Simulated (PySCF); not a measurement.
CrF2O2, charge +1, doublet (typed; the unrestricted solution is spin-contaminated), geometry from GFN2-xTB (such geometries of metal compounds can be far from the true shape) (the multiplicity is a formal guess); R2SCAN/6-31G run with PySCF.

Starting point, a job that works:

The PySCF input:
```python
from pyscf import gto, scf, dft

mol = gto.M(
    atom='''
Cr
O  1 1.570734
O  1 1.570734 2 99.262655
F  1 1.629159 3 112.013145 2 -118.396430
F  1 1.629159 3 112.013145 2 118.396429
''',
    basis='6-31g',
    charge=1,
    spin=1,
    verbose=4,
)

mf = dft.UKS(mol)
mf.xc = 'r2scan'
mf.kernel()
mf.analyze()
```

It converges to -1393.92664 Eh.

Edit:
```diff
 F  1 1.629159 3 112.013145 2 -118.396430
-F  1 1.629159 3 112.013145 2 118.396429
+F  1 112.013145 3 1.629159 2 118.396429
 ''',
```

What happens when this is run?

Distance and angle are swapped in row 5. The run doesn't converge: `SCF not converged.`.

Edit:
```diff
 ''',
-    basis='6-31g',
+    basis='6-311g**',
     charge=1,
```

Predict the outcome of the edited job.

6-311G** has no functions for one of the elements. The program stops before any SCF cycle: `pyscf.lib.exceptions.BasisNotFoundError: Basis set not found for Cr in 6-311g**`.

Edit:
```diff
     charge=1,
-    spin=1,
+    spin=3,
 )
```

What happens when this is run?

The spin was typed as 3, another state of the same parity. The run ends without an error, but with the wrong result: -1393.80817 Eh against -1393.92664 Eh for the correct input (74.3 kcal/mol). Signs: electrons (alpha, beta) 30, 27 in place of 29, 28; <S^2> 3.82 in place of 0.86.

Edit:
```diff
 mf.xc = 'r2scan'
+mf.max_cycles = 200
+mf.conv_tol = 1e-2
 mf.kernel()
```

Predict the outcome of the edited job.

mf.max_cycles is no attribute (max_cycle is), so the default cycle limit stays, but it is never reached. The loose conv_tol ends the loop after only 8 cycles, and the extra check cycle that follows fails (-1393.7875 Eh against -1393.92664 Eh for the correct input): `SCF not converged.`.
